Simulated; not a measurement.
```yaml
crystal:
  periodic: [false, false, false]
  atoms:
    - {symbol: Cu, position_ang: [0.003875, -0.011574, 0.463604]}
    - {symbol: C, position_ang: [-0.005367, -0.028387, 2.459539]}
    - {symbol: N, position_ang: [0.123616, -1.143997, 3.355298]}
    - {symbol: C, position_ang: [0.067410, -0.759041, 4.757919]}
    - {symbol: C, position_ang: [-0.105849, 0.670799, 4.766670]}
    - {symbol: N, position_ang: [-0.145124, 1.074880, 3.368907]}
    - {symbol: H, position_ang: [0.246992, -2.145313, 2.995793]}
    - {symbol: H, position_ang: [0.152559, -1.510736, 5.621958]}
    - {symbol: H, position_ang: [-0.201587, 1.410619, 5.639804]}
    - {symbol: H, position_ang: [-0.264553, 2.080930, 3.021421]}
    - {symbol: C, position_ang: [0.008941, 0.010329, -1.541301]}
    - {symbol: C, position_ang: [-1.247227, -0.084323, -2.338308]}
    - {symbol: C, position_ang: [-1.254168, -0.066165, -3.814252]}
    - {symbol: C, position_ang: [0.013529, 0.048856, -4.558000]}
    - {symbol: C, position_ang: [1.278952, 0.144626, -3.807662]}
    - {symbol: C, position_ang: [1.267561, 0.124915, -2.331753]}
    - {symbol: H, position_ang: [-2.266787, -0.176345, -1.794153]}
    - {symbol: H, position_ang: [-2.256026, -0.142244, -4.390051]}
    - {symbol: H, position_ang: [0.015269, 0.063812, -5.714846]}
    - {symbol: H, position_ang: [2.282523, 0.235594, -4.378298]}
    - {symbol: H, position_ang: [2.285452, 0.202767, -1.782301]}
basis:
  gaussian: {orbitals: aug-cc-pVDZ}
magnetization: {spin_polarized: false, initial_magnetization: 2}
hamiltonian: {xc: {name: r2SCAN}, dispersion: d4}
scf: {lower_state_search: off}
```

```sh
$ dft run in.yaml --threads 4 --pin off --events-out ev --progress --plain --max-ram 6963MiB
```

Shortened log:

```
Functional definition: r2SCAN
3652 factors; their error is unknown
mean field evaluation 1: about -57057.0205 eV, gradient 1.0e2 eV
mean field evaluation 2: about -56161.8741 eV, gradient 4.1e2 eV
mean field evaluation 4: about -56884.0992 eV, gradient 1.9e2 eV
mean field evaluation 8: about -57087.8296 eV, gradient 1.9e1 eV
mean field evaluation 16: about -57090.4848 eV, gradient 1.0e-1 eV
mean field evaluation 32: about -57090.3906 eV, gradient 2.3e-2 eV
mean field -57090.39064241 eV, -2098.0331588518 hartree, gradient 2.5e-6 eV, S^2 2.000000; 0 other end points of the search recorded, 0 dependent functions left out
reference -57090.39071983 eV, -2098.0331616972 hartree; 54, 52 occupied and 339, 341 virtual orbitals, 3652 factors
Total energy: -57090.55103875 eV, -2098.0390533086 hartree
Checks for a lower state left out: stability, starts, cluster_reference, orbital_swaps, neighbouring_geometries, increment
```

Hardware: 4 threads of Intel Xeon 6975P-C on a shared host. Wall time 2.8 min, peak host memory 3.6 GiB.

With spin_polarized false and unpaired electrons the run is restricted open-shell.
